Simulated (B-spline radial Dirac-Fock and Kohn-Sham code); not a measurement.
## Compton profile of Sg⁷⁶⁺

System: the Sg⁷⁶⁺ ion in the configuration [Ar] 3d10 4s2 (predicted ground configuration).

These are calculated numbers from a radial B-spline solver; the model is the impulse approximation on configuration-average Dirac-Fock orbitals. pz is in atomic units of momentum; subshell profiles are per electron, for a selection of subshells; open shells are spread over both j values by their weights.

| pz | J total | J 2s1/2 | J 2p3/2 | J 3p3/2 | J 4s1/2 |
| --- | --- | --- | --- | --- | --- |
| 0 | 0.7432 | 0.0212 | 0.0129 | 0.0304 | 0.0761 |
| 0.5 | 0.7416 | 0.0212 | 0.0129 | 0.0304 | 0.0754 |
| 0.6 | 0.7409 | 0.0212 | 0.0129 | 0.0304 | 0.0752 |
| 0.8 | 0.7392 | 0.0212 | 0.0129 | 0.0304 | 0.0744 |
| 1 | 0.7370 | 0.0211 | 0.0129 | 0.0304 | 0.0735 |
| 1.2 | 0.7343 | 0.0211 | 0.0129 | 0.0304 | 0.0724 |
| 1.4 | 0.7312 | 0.0211 | 0.0129 | 0.0304 | 0.0711 |
| 1.6 | 0.7277 | 0.0211 | 0.0129 | 0.0304 | 0.0696 |
| 1.8 | 0.7237 | 0.0211 | 0.0129 | 0.0304 | 0.0680 |
| 2 | 0.7194 | 0.0210 | 0.0129 | 0.0304 | 0.0662 |
| 2.5 | 0.7073 | 0.0209 | 0.0129 | 0.0304 | 0.0613 |
| 3 | 0.6934 | 0.0208 | 0.0129 | 0.0304 | 0.0558 |
| 4 | 0.6628 | 0.0205 | 0.0128 | 0.0302 | 0.0441 |
| 5 | 0.6312 | 0.0202 | 0.0128 | 0.0298 | 0.0330 |
| 7 | 0.5745 | 0.0193 | 0.0128 | 0.0283 | 0.0174 |
| 10 | 0.5082 | 0.0175 | 0.0127 | 0.0238 | 0.0108 |
| 15 | 0.3926 | 0.0139 | 0.0122 | 0.0133 | 0.00874 |
| 20 | 0.2752 | 0.0102 | 0.0111 | 0.00550 | 0.00324 |
| 30 | 0.1357 | 0.00443 | 0.00809 | 0.00152 | 0.00121 |
| 40 | 0.07250 | 0.00165 | 0.00504 | 0.00142 | 0.000763 |
| 60 | 0.02568 | 0.000501 | 0.00160 | 0.000624 | 8.40e-05 |
| 100 | 0.006849 | 0.000404 | 0.000167 | 6.53e-05 | 3.48e-05 |

J(0) = 0.7432. The 4s1/2 subshell gives the largest part, 20 %.

Mean momentum ⟨p⟩ by subshell (a.u.): 1s1/2 152, 2s1/2 53.7, 2p1/2 68.7, 2p3/2 49.1, 3s1/2 26.3, 3p1/2 31.0, 3p3/2 25.4, 3d3/2 30.3, 3d5/2 28.8, 4s1/2 16.3.
